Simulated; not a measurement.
Results of a calculation; reference values are marked as such.
All-electron atom: Rn in [Rn].

Code: a radial shooting solver on a logarithmic mesh with Libxc functionals. Model: Dirac Kohn-Sham, PBE, spin-unpolarised, spherical densities, finite nucleus; Fermi nuclear charge, rms radius 5.6915 fm.

Energy parts (eV):
total: -642514.96
kinetic: 761101.22
electron-nucleus: -1636837.52
Hartree: 244766.17
exchange-correlation: -11544.84

Orbitals (lengths in bohr, moments of r in powers of bohr):
orbital  occ.  eigenvalue (eV)       <r^4>
1s1/2       2        -98355.06   2.787e-07
2s1/2       2        -17893.99  0.00003909
2p1/2       2        -17225.97  0.00002275
2p3/2       4        -14475.54  0.00003891
3s1/2       2        -4387.676    0.001400
3p1/2       2        -4082.373    0.001201
3p3/2       4        -3460.314    0.001780
3d3/2       4        -2961.153    0.001149
3d5/2       6        -2830.902    0.001290
4s1/2       2        -1045.650     0.02968
4p1/2       2        -910.6531     0.03081
4p3/2       4        -754.3032     0.04452
4d3/2       4        -534.9742     0.04927
4d5/2       6        -505.8413     0.05479
4f5/2       6        -219.5762     0.07014
4f7/2       8        -212.5358     0.07409
5s1/2       2        -200.4950      0.6246
5p1/2       2        -151.5368      0.7970
5p3/2       4        -118.8728       1.187
5d3/2       4         -48.5841       2.618
5d5/2       6         -44.1674       3.003
6s1/2       2         -21.6785       23.35
6p1/2       2         -10.3417       53.00
6p3/2       4          -6.7906       101.0

The highest occupied level is 6p3/2 at -6.791 eV. For comparison, the ionisation energy in NIST's Atomic Spectra Database is 10.749 eV (measured). In exact Kohn-Sham theory the highest level is minus the ionisation energy, but local and semilocal functionals leave it too shallow, through self-interaction and a potential that decays too fast; potentials with the right tail come closer. The electron density at the nucleus is 3.76e+06 e/bohr^3. Summed over all electrons, <r^2> = 76.47 bohr^2, which gives a Langevin (diamagnetic) susceptibility term of -60.6 x 10^-6 cm^3/mol.

Run on one thread of a shared host, so times are rough (Arm Neoverse V2): 0.16 s of CPU time, 0.16 s wall, 14 iterations on 2440 mesh points.
